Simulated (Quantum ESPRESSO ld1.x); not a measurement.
The neptunium ion Np+, configuration [Rn] 5f3 6d1 7s2 (not the ground configuration). Method: Dirac Kohn-Sham, PW91, spin-unpolarised, spherical densities, point nucleus; open shells are shared between the two j in proportion to 2j + 1; computed with ld1.x of Quantum ESPRESSO 7.5.

Unscreened Slater integrals over Kohn-Sham orbitals (eV). Large and small components are both included.

integral,value
"F0(6d5/2,6d5/2)",8.9825
"F2(6d5/2,6d5/2)",4.7363
"F4(6d5/2,6d5/2)",3.1444
"F0(6d5/2,6d3/2)",9.1855
"F2(6d5/2,6d3/2)",4.8372
"G2(6d5/2,6d3/2)",4.8264
"G4(6d5/2,6d3/2)",3.2067
"F0(6d5/2,7s1/2)",7.6768
"G2(6d5/2,7s1/2)",2.9543
"F0(6d5/2,5f7/2)",11.070
"F2(6d5/2,5f7/2)",3.7371
"F4(6d5/2,5f7/2)",2.0148
"G1(6d5/2,5f7/2)",2.2329
"G3(6d5/2,5f7/2)",1.6649
"G5(6d5/2,5f7/2)",1.2522
"F0(6d3/2,6d3/2)",9.4056
"F2(6d3/2,6d3/2)",4.9637
"F0(6d3/2,7s1/2)",7.7835
"G2(6d3/2,7s1/2)",2.7614
"F0(6d3/2,5f7/2)",11.505
"F2(6d3/2,5f7/2)",4.0487
"G3(6d3/2,5f7/2)",1.8904
"G5(6d3/2,5f7/2)",1.4153
"F0(7s1/2,7s1/2)",6.9647
"F0(7s1/2,5f7/2)",8.7142
"G3(7s1/2,5f7/2)",0.60180
"F0(5f7/2,5f7/2)",18.576
"F2(5f7/2,5f7/2)",9.1872
"F4(5f7/2,5f7/2)",5.9683
"F6(5f7/2,5f7/2)",4.3687

Time and hardware: the calculation behind this needed 0.95 s of wall time on one thread (processor not recorded).
